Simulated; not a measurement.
Consider the formal exchange of groups at a C–C bond: `C=COCCC` + `[F][GaH][F]` → `C[CH2][Ga]([F])[F]` + `C=COC`.

Gas-phase electronic energies from the program, PBE0-D4/def2-TZVP geometries. CCSD(T)/CBS is the MP2 limit (def2-TZVPP, def2-QZVPP) plus CCSD(T) − MP2 in def2-TZVPP, frozen cores. For Ga outer-core shells are correlated without core-valence functions, which leaves a few kJ/mol of doubt a bond. Scalar relativity is left out up to krypton. Each species was taken in one conformer, which may not be the lowest.

```
             species  HF/CBS(def2) energy (Eh)
           `C=COCCC`                -270.11550
       `[F][GaH][F]`               -2122.94154
`C[CH2][Ga]([F])[F]`               -2201.05219
             `C=COC`                -192.00896
```

Question: Work out ΔE.

Answer: ΔE = (-2201.05219) + (-192.00896) − (-270.11550) − (-2122.94154) = -0.00411 Eh = -10.8 kJ/mol. CCSD(T)/CBS gives -24.3 kJ/mol.

Largest T1 diagnostic among the species: 0.015.

In def2-TZVPP, CCSD(T) changes the Hartree–Fock value by −7.2 kJ/mol (the triples alone add −0.6 kJ/mol) and MP2 changes it by −9.4 kJ/mol. From PBE to PBE0 (25 % exact exchange), in def2-TZVPP and without D4, ΔE moves by +3.3 kJ/mol.

Wall times of runs on species here: PBE0-D4/def2-TZVP vibrational analysis (3 runs), 9 s to 2.6 min each. They ran on 2 to 4 threads of Arm Neoverse V1 or Arm Neoverse V2 (where recorded). Some shared hosts; development build.
